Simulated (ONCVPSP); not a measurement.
# chromium: excitation energies, all-electron against ONCV

chromium, optimised norm-conserving Vanderbilt (ONCV), made with ONCVPSP 4.0.1 (LDA (Perdew-Wang 92), scalar-relativistic). Core [Ne], reference 3s2 3p6 3d3 (charge +3). Waves: 3s: rc 1.45 bohr, ncon 3, nbas 7, qcut 8.6 1/bohr, 2 projectors, debl 1.3 Ha; 3p: rc 1.05 bohr, ncon 4, nbas 7, qcut 16.4 1/bohr, 2 projectors, debl 0.8 Ha; 3d: rc 1.35 bohr, ncon 4, nbas 9, qcut 10.2 1/bohr, 2 projectors, debl 2.6 Ha. Local part: polynomial inside 0.95 bohr (lpopt 1, dvloc0 1 Ha). Core correction: polynomial model core, fcfact 0.35.

In the s channel the program set the typed energies aside and used -4.128, 0.050 Ha. In the p channel the program set the typed energies aside and used -3.076, 0.250 Ha.

Energies are relative to the spin-unpolarised reference configuration 3s2 3p6 3d3; without spin polarisation the order of configurations can differ from experiment.

```tsv
valence configuration	charge	ΔE all-electron (eV)	error AE − PS (meV)
3s2 3p6 3d5 4s1	0	-54.506	+45
3s2 3p6 3d5	+1	-47.373	+65
3s2 3p6 3d4	+2	-31.030	+32
3s2 3p6 3d4 4s1 4p1	0	-50.889	+19
```

Cost: the ONCVPSP run behind this needed 6.6 s of wall time on one thread (processor not recorded).
